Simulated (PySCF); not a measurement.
Isomers C8H12:

A. `CC1=C[C@@H]2CC[C@H]1C2`
B. SMILES C=C/C=C/C1CCC1
C. `C1=C[C@H]2CC[C@@H]1CC2`
D. `InChI=1S/C8H12/c1-2-4-6-8-7-5-3-1/h1-2,7-8H,3-6H2/b2-1-,8-7-`
E. SMILES CC#CCC1CCC1

Spectrum 1. 13C{1H} NMR (computed): δ 83.3 (C), 81.2 (C), 37.3 (CH), 30.2 (CH2), 28.7 (CH2), 19.6 (CH2), 4.7 (CH3).

Spectrum 2. 13C{1H} NMR (computed): δ 144.4 (CH), 32.5 (CH), 28.1 (CH2).

Spectrum 3. 13C{1H} NMR (computed): δ 155.2 (C), 138.1 (CH), 51.2 (CH2), 49.0 (CH), 45.2 (CH), 29.6 (CH2), 26.6 (CH2), 17.4 (CH3).

Spectrum 4. 13C{1H} NMR (computed): δ 148.5 (CH), 145.6 (CH), 137.4 (CH), 123.4 (CH2), 42.4 (CH), 31.7 (CH2), 20.1 (CH2).

Spectrum 5. 13C{1H} NMR (computed): δ 144.0 (CH), 32.1 (CH2).

- σ from GIAO-PBE0/pcSseg-1
- structure optimised with PBE0-D3(BJ)/def2-SVP
- program: PySCF
- one conformer, relativity neglected, rapidly exchanging positions averaged, isolated molecule

Shifts are taken against calculated references (same method and geometry level): 13C (σ = 184.41 ppm) vs TMS. Shifts are as computed. Against solution values, carbons near 30 ppm lie about +2 ppm off and those near 130 ppm about +5 ppm. Of 1211 compounds with measured shifts, 218 miss one by over three times the rms of a fit or turn the order of signals round; such compounds aren't used in these exercises.

Task: Match each spectrum to its structure.

Result: 1–E, 2–C, 3–A, 4–B, 5–D.

- Spectrum 1 (E): 7 13C signals; δC 83.3 is an alkyne carbon; δC 81.2 is an alkyne carbon.
- Spectrum 2 (C): 3 13C signals; δC 144.4 is an alkene CH; δC 32.5 is an allylic sp3 CH.
- Spectrum 3 (A): 8 13C signals; δC 155.2 is a fully substituted alkene carbon; δC 138.1 is an alkene CH.
- Spectrum 4 (B): 7 13C signals; δC 148.5 is an alkene CH; δC 145.6 is an alkene CH.
- Spectrum 5 (D): 2 13C signals; δC 144.0 is an alkene CH; δC 32.1 is an allylic sp3 CH2.

Time and hardware: 5 timed runs behind this (PBE0/pcSseg-1 NMR shielding; inputs of 20 atoms) took 29 to 52 s of wall time each (median 46 s), on one thread (processor not recorded).
